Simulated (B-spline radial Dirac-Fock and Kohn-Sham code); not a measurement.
## Core and valence levels of Md⁹⁴⁺

System: the Md⁹⁴⁺ ion, configuration [He] 2s2 2p3; nuclear rms radius 5.8921 fm (A = 258).

Method: multi-electron Dirac-Fock with separately optimised hole states, Breit and Lamb-shift corrections added in first order. Computed with a radial B-spline solver. Electron correlation is not included. Energies are counted from the vacuum level.

All terms are in eV, carry their sign (relaxation lowers the binding energy) and add up to the binding energy; ⟨r⟩ is the mean radius of the orbital in the initial state.

```
subshell  −ε (Koopmans)  relaxation    Gaunt  retardation      QED  binding energy  ⟨r⟩ (bohr)
       K       159164.9      -19.91  -604.30        33.57  -363.03        158211.2       0.012
      L1        39670.6       -2.06   -76.78         5.84   -67.93         39529.6       0.048
    L2,3        34778.2       -2.20   -87.87        18.87   -11.14         34695.9       0.049
```

For the deepest level, K (1s), the Breit terms make up -0.361 % of the binding energy, QED -0.229 % and orbital relaxation -0.013 %.

Going to the tabulated ground configuration of the next ion removes an electron from L2,3 (2p), computed at 34695.9 eV. NIST lists 32500 ± 400 eV as the ionisation energy of this species (theoretical), -2195.89 eV from the computed value. Where a p, d or f shell is open in either ion the computed value averages over both j values and all terms, while the table refers to the lowest levels; that difference holds spin-orbit splitting (largest in heavy or highly charged ions), term energies where several electrons share open shells, and correlation, and it can reach 10 % or more.
